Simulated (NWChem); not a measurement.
```json
[
 {"": "A", "SMILES": "[Cl][Ga]([Cl])[I]", "formula": "GaICl2", "geometry optimised at": "PBE0/def2-SVP"},
 {"": "B", "SMILES": "[F][Ca][Br]", "formula": "CaBrF", "geometry optimised at": "PBE0/def2-SVP"},
 {"": "C", "SMILES": "[Br][Sr][F]", "formula": "SrBrF", "geometry optimised at": "PBE0/def2-SVP"},
 {"": "D", "SMILES": "[Br][Ba][F]", "formula": "BaBrF", "geometry optimised at": "PBE0/def2-SVP"}
]
```

Problem. Rank by vertical ionisation energy (ΔSCF), lowest first, as NWChem gives it at PBE/def2-SVP; def2 core potentials past Kr.

Solution. D (8.90 eV), C (9.31 eV), B (9.74 eV), A (9.95 eV)
